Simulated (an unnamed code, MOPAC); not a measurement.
Reaction (SMILES): [C-]#[N+]C -> [N+]([CH2-])#[C-] + H+

Wanted: gas-phase deprotonation energy (enthalpy at 298 K), in kcal/mol. Conventions: non-relativistic; valence correlation only; no spin-orbit coupling; six Cartesian d functions in 6-31G* and its kin unless marked 5d; dispersion terms only where a functional's name holds one. CBS(X,Y): correlation extrapolated as X^-3; Hartree-Fock from the larger set. [CCSD(T)-MP2]/basis is that difference in the basis named. Ab initio and DFT rows: single points at B3LYP-D3(BJ) geometries (unnamed code), with unscaled harmonic terms from B3LYP/6-31G* at its own minima. Semi-empirical rows: MOPAC heats of formation at their own minima for 298 K, the proton's as measured. Sets without +, aug- or the D of def2-TZVPD hold no diffuse functions, which anions need.

```tsv
species	coefficient	E at PBE/6-31G* (unnamed code), Eh	E at PBE/def2-TZVPD (unnamed code), Eh	H(298 K) - E, kcal/mol	heat of formation at MNDO (MOPAC), kcal/mol
[C-]#[N+]C	-1	-132.54044	-132.59551	31.52	60.31
[C-]#[N+][CH2-]	+1	-131.89897	-131.98187	21.95	85.61
H+	+1	0.00000	0.00000	1.48	365.69
```

Coupled cluster (unnamed code) is a level with limits of its own, used here on species with T1 under 0.025 (0.045 for open shells) and stable references: RI-MP2/CBS(aug-cc-pVTZ,aug-cc-pVQZ)+[CCSD(T)-MP2]/aug-cc-pVTZ. Value to compare with, RI-MP2/CBS(aug-cc-pVTZ,aug-cc-pVQZ)+[CCSD(T)-MP2]/aug-cc-pVTZ (unnamed code): 383.3 kcal/mol. 1 Eh = 627.5095 kcal/mol.

Work the quantity out at each level, and compare with RI-MP2/CBS(aug-cc-pVTZ,aug-cc-pVQZ)+[CCSD(T)-MP2]/aug-cc-pVTZ (unnamed code).


- PBE/6-31G*: the sum of coefficient times E is 0.64147 Eh, or 402.53 kcal/mol; the thermal terms add -8.09. Result: 394.4 kcal/mol. Its difference against RI-MP2/CBS(aug-cc-pVTZ,aug-cc-pVQZ)+[CCSD(T)-MP2]/aug-cc-pVTZ (unnamed code) is 11.1 kcal/mol.
- PBE/def2-TZVPD: the sum of coefficient times E is 0.61364 Eh, or 385.06 kcal/mol; the thermal terms add -8.09. Result: 377.0 kcal/mol. Its difference against RI-MP2/CBS(aug-cc-pVTZ,aug-cc-pVQZ)+[CCSD(T)-MP2]/aug-cc-pVTZ (unnamed code) is -6.3 kcal/mol.
- MNDO: the sum of coefficient times heat of formation is 390.99 kcal/mol; it needs no thermal term. Its difference against RI-MP2/CBS(aug-cc-pVTZ,aug-cc-pVQZ)+[CCSD(T)-MP2]/aug-cc-pVTZ (unnamed code) is 7.7 kcal/mol.
